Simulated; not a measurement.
Intended: C7H7 (SMILES Cc1[c]cccc1), doublet (typed; the unrestricted solution is spin-contaminated), geometry from GFN2-xTB, the program with MP2/STO-3G.

Input for the program:
Input:
```yaml
crystal:
  periodic: [false, false, false]
  atoms:
    - {symbol: C, position_ang: [2.41299101, 0.07473078, 0.29102240]}
    - {symbol: C, position_ang: [0.92869919, 0.00577774, 0.10081863]}
    - {symbol: C, position_ang: [0.25779979, -1.17268202, -0.09098957]}
    - {symbol: C, position_ang: [-1.08620540, -1.30686738, -0.25613073]}
    - {symbol: C, position_ang: [-1.85765373, -0.14513915, -0.22702782]}
    - {symbol: C, position_ang: [-1.23616296, 1.07514549, -0.03506093]}
    - {symbol: C, position_ang: [0.13561123, 1.15624710, 0.12713801]}
    - {symbol: H, position_ang: [2.66986056, -0.20663512, 1.31262620]}
    - {symbol: H, position_ang: [2.91548459, -0.61637600, -0.38223585]}
    - {symbol: H, position_ang: [2.78120235, 1.08158162, 0.10908715]}
    - {symbol: H, position_ang: [-1.55154440, -2.26988216, -0.40523349]}
    - {symbol: H, position_ang: [-2.92868068, -0.20769459, -0.35490791]}
    - {symbol: H, position_ang: [-1.82814787, 1.97928484, -0.01252415]}
    - {symbol: H, position_ang: [0.61135048, 2.11644615, 0.27456814]}
basis:
  gaussian:
    orbitals: STO-3G
total_charge: 1
magnetization: {spin_polarized: true, initial_magnetization: 1}
correlation: {method: mp2}
```

Output, abridged:

```
Error: a molecule whose nuclei and cores have a total charge of 49 cannot have a net charge of 1 together with 1 unpaired electrons
```

What went wrong, and how is it mended?

The charge was typed as 1. The program stops before any SCF cycle: `Error: a molecule whose nuclei and cores have a total charge of 49 cannot have a net charge of 1 together with 1 unpaired electrons`. Mend: total_charge 0.
```diff
     orbitals: STO-3G
-total_charge: 1
 magnetization: {spin_polarized: true, initial_magnetization: 1}
```
The mended run converges to -266.15193 Eh.
